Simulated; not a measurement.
Consider the redistribution: `FC[S][AlH2]` + `CC(C)S[SiH3]` → `[CH3][AlH][S]CF` + `CCS[SiH3]`.

Program: an electronic-structure code. Geometries: PBE0-D4/def2-TZVP. ΔE: electronic, gas phase. CCSD(T)/CBS adds triple-zeta CCSD(T) − MP2 to the extrapolated MP2 energy (def2 sets, frozen cores). This one scheme is used for every species. Functionals use def2-TZVPP. B3LYP here is the variant with VWN-RPA as its local correlation; programs differ in this. One conformer a species, not always the lowest. Close contacts that the SMILES don't draw, and that count in the energies: Al···F 2.00 Å in `FC[S][AlH2]`.

`FC[S][AlH2]`:

Cartesian coordinates in Å:
```
F -0.948 -0.504 0.207
C -0.147 -0.708 -1.018
S 1.467 -0.039 -0.679
Al 0.294 0.795 1.076
H -0.713 -0.177 -1.781
H -0.157 -1.785 -1.174
H -0.462 2.167 0.857
H 0.665 0.252 2.513
```

`CC(C)S[SiH3]`:

Z-matrix (Å, degrees):
```
C
C 1 1.516
H 1 1.091 2 112.0
H 1 1.092 2 110.5 3 -120.4
H 1 1.094 2 110.0 3 120.1
C 2 1.518 1 112.0 3 -179.2
S 2 1.840 1 112.0 3 60.4
H 2 1.094 1 109.9 3 -57.8
H 6 1.093 2 109.9 1 58.0
H 6 1.093 2 110.7 1 -61.1
H 6 1.091 2 111.5 1 178.3
Si 7 2.123 2 101.1 1 -72.2
H 12 1.483 7 105.9 2 -170.8
H 12 1.488 7 113.4 2 69.6
H 12 1.488 7 110.2 2 -51.4
```

`[CH3][AlH][S]CF`:

```xyz
11

C    -1.347    0.677   -1.955
Al   -0.004    0.063   -0.695
S    -0.590   -0.337    1.379
C     1.035   -0.660    2.104
F     1.663    0.507    2.469
H    -1.093    1.674   -2.332
H    -2.343    0.732   -1.511
H    -1.398    0.017   -2.826
H     1.517   -0.228   -1.035
H     0.880   -1.259    3.003
H     1.681   -1.186    1.400
```

`CCS[SiH3]`:

```xyz
12

C     0.869   -1.797   -0.682
C     0.373   -0.378   -0.493
S    -0.528   -0.250    1.092
Si   -1.055    1.806    1.020
H     1.548   -2.086    0.123
H     1.407   -1.884   -1.629
H     0.038   -2.505   -0.695
H    -0.302   -0.094   -1.303
H     1.208    0.325   -0.480
H    -1.817    2.089    2.261
H     0.154    2.671    0.956
H    -1.894    2.104   -0.172
```

```tsv
level	ΔE (kJ/mol)	difference from CCSD(T)/CBS
PBE0-D4	-37.9	-9.3
ωB97X-V	-28.9	-0.3
ωB97M-V	-30.0	-1.4
B2PLYP	-37.9	-9.3
PBE	-45.8	-17.2
r2SCAN	-37.0	-8.4
B3LYP	-46.8	-18.2
HF/def2-TZVPP	-40.0	-11.4
MP2/def2-TZVPP	-26.4	2.2
SCS-MP2/def2-TZVPP	-26.4	2.2
CCSD/def2-TZVPP	-29.9	-1.3
CCSD(T)/def2-TZVPP	-27.3	1.3
SCS-MP2/def2-QZVPP	-27.0	1.6
HF/CBS(def2)	-39.1	-10.5
MP2/CBS(def2)	-27.7	0.9
CCSD/CBS(def2)	-31.2	-2.6
CCSD(T)/CBS	-28.6	0
```

Largest T1 diagnostic among the species: 0.012.

In def2-TZVPP, CCSD(T) changes the Hartree–Fock value by +12.7 kJ/mol (the triples alone add +2.6 kJ/mol) and MP2 changes it by +13.5 kJ/mol. From PBE to PBE0 (25 % exact exchange), in def2-TZVPP and without D4, ΔE moves by +3.2 kJ/mol.

CCSD(T)/CBS has its own doubt, a few kJ/mol and more with outer-core shells, so smaller differences from it don't rank the levels.

Wall-clock times of runs on species here (8 to 15 atoms): PBE0-D4/def2-TZVPP single point (4 runs), 1.2 to 7.5 s each on 2 to 4 threads, plus one NVIDIA H100 GPU for one of the runs; MP2/def2-QZVPP single point (3 runs), 4 to 21 s each on 2 to 4 threads, plus one NVIDIA H100 GPU for one of the runs; wB97M-V/def2-TZVPP single point (4 runs), 3.6 to 26 s each on 2 to 4 threads, plus one NVIDIA H100 GPU for one of the runs; CCSD(T)/def2-TZVPP single point (4 runs), 4.7 s to 2.3 min each on 2 to 4 threads, plus one NVIDIA H100 GPU for 2 of the runs; CCSD(T)/def2-QZVPP single point, 26 s on one NVIDIA H100 GPU, with 2 threads; PBE0-D4/def2-TZVP vibrational analysis (2 runs), 44 s to 6.6 min each on 2 threads. They ran on various AMD EPYC and Arm Neoverse processors (where recorded). Some hosts and some GPUs were shared, and the program was a development build.
